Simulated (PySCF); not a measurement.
# Two structures, one formula

The two ends of one reaction step of CH4BFO, closed shell (PBE0-D4/def2-TZVP).

A:

```tsv
atom	x (Å)	y (Å)	z (Å)
B1	-0.0342	-1.2173	-0.5548
H2	-0.2400	-1.9631	-1.4624
O3	-0.2287	0.0973	-0.7191
C4	-0.0016	1.0294	0.3271
H5	1.0409	1.3543	0.3151
F6	0.3837	-1.7069	0.6126
H7	-0.6439	1.8905	0.1461
H8	-0.2301	0.6011	1.3047
```

B:

```
atom    x (Å)    y (Å)    z (Å)
  B1  -0.0361  -0.7477   0.7231
  H2   0.6233  -0.1897  -2.2035
  O3  -1.1847  -0.4498   0.1343
  C4  -0.4266   0.6980   0.8054
  H5   1.3544  -0.0441  -2.1588
  F6   0.7026  -1.8056   0.9221
  H7  -0.0832   1.4361   0.0865
  H8  -0.9744   1.1110   1.6470
```

PySCF 2.14 with density fitting (its default auxiliary sets; JK sets also for MP2 and CCSD(T)); basis: def2-TZVPP; cores frozen in the correlated methods. B3LYP uses VWN-RPA correlation.

Which structure is lower at CCSD(T), and by how much? (Judge from chemistry; the value comes from the calculation.)

The calculation gives: A, by 210.6 kJ/mol (electronic energy, against the other). By their contacts, A is CH₄BFO ([CH3][O][BH][F]) and B is a complex of CH₂BFO ([F][B]1[CH2][O]1) + H₂.

All methods give the same order:

| method | E(B) − E(A) (kJ/mol) |
| --- | --- |
| SPW92 | 217.1 |
| PBE-D4 | 193.2 |
| r2SCAN-D4 | 204.0 |
| PBE0-D4 | 210.1 |
| B3LYP-D4 | 210.0 |
| BHLYP-D4 | 230.5 |
| wB97M-V | 208.3 |
| HF | 242.1 |
| MP2 | 206.0 |
| CCSD | 217.2 |
| CCSD(T) | 210.6 |

No T1 diagnostic of these runs exceeds 0.014.

Labels in which every atom is bracketed show which atoms are joined, not bond orders.

For scale, one of the runs: CCSD(T)/def2-TZVPP, 180 basis functions, launched by `OMP_NUM_THREADS=4 python run.py`. Time: 6.7 min of wall clock on 4 CPU threads of an AMD EPYC; the host was shared. Peak host memory: 2 GiB.
